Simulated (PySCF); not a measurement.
These 4 structures share the formula C3H7B. Theory: PBE0-D3(BJ)/def2-SVP geometry optimisation, gas phase in PySCF 2.14.0. One conformer each; no zero-point energy, no entropy. No frequencies were run at this level. Point groups hold within 0.08 Å.

Problem. Rank from lowest to highest electronic energy at this level (kJ/mol).
A. `BC(=C)C`
B. `[BH2:1][CH:2]1[CH2:3][CH2:4]1` with H–B1–C2–C3 35° and -145°
C. `[BH2:1][CH2:2][CH:3]=[CH2:4]` with H–B1–C2–C3 -22° and 164°, B1–C2–C3–C4 -130°
D. `C/C=C\B`

Solution. D (0.0), A (7.5), B (11.4), C (26.7).

Neighbours about 10 kJ/mol apart or less (B/C=C\C and BC(=C)C; BC(=C)C and BC1CC1) can change places with a better method, another conformer or zero-point energy.

```json
{"SMILES": "B/C=C\\C", "E (Eh)": "-143.05231", "E rel (kJ/mol)": "0.0", "dipole (D)": "1.95", "point group": "Cs", "A, B, C (MHz)": "16763, 5428, 4207"}
{"SMILES": "BC(=C)C", "E (Eh)": "-143.04945", "E rel (kJ/mol)": "7.5", "dipole (D)": "1.18", "point group": "–", "A, B, C (MHz)": "9908, 8307, 4649"}
{"SMILES": "BC1CC1", "E (Eh)": "-143.04796", "E rel (kJ/mol)": "11.4", "dipole (D)": "1.30", "point group": "–", "A, B, C (MHz)": "16109, 6582, 6000"}
{"SMILES": "BCC=C", "E (Eh)": "-143.04215", "E rel (kJ/mol)": "26.7", "dipole (D)": "0.56", "point group": "C1", "A, B, C (MHz)": "26868, 4187, 3976"}
```

Problem. As an exercise, what shares would exp(−E/RT) give at 1000 K from these electronic energies alone (no entropy, no degeneracies)?

Solution. RT = 8.314 kJ/mol: B/C=C\C 58.8 %, BC(=C)C 23.9 %, BC1CC1 14.9 %, BCC=C 2.4 %.

Run times: 4 timed runs behind this (PBE0-D3(BJ)/def2-SVP geometry optimisation; inputs of 11 atoms) took 8.1 to 32 s of wall time each, on one thread of AMD EPYC 7R43 or Intel Xeon 6975P-C (where recorded). Some hosts were shared, so the times are rough.
